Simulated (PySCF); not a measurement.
Constitutional and geometric isomers with formula H8Si5. Isolated molecules, 0 K electronic values unless said otherwise. One relaxed conformer stands for each flexible species; it need not be the lowest. Strings in code marks are SMILES.

The HOMO from two functionals at the same geometries (r2SCAN-D4/def2-TZVP), both in PySCF: PBE-D3(BJ)/def2-TZVP and r2SCAN-D4/def2-TZVP. 

| species | PBE-D3(BJ)/def2-TZVP (eV) | r2SCAN-D4/def2-TZVP (eV) |
|---|---|---|
| `[SiH2]=[Si]1[SiH2][SiH2][SiH2]1` | -5.39 | -5.55 |
| `[SiH3][SiH2][Si]1[SiH2][SiH]=1` (Si–Si–Si–Si torsion 94°) | -5.27 | -5.46 |
| `[SiH3][Si]1=[Si]([SiH3])[SiH2]1` | -5.27 | -5.46 |

Over these rows, drawn at random from the members with no instability flagged (it was tested for open shells, ions and some series alone), PBE minus r2SCAN-D4: mean +0.18 eV, from +0.16 eV to +0.19 eV.
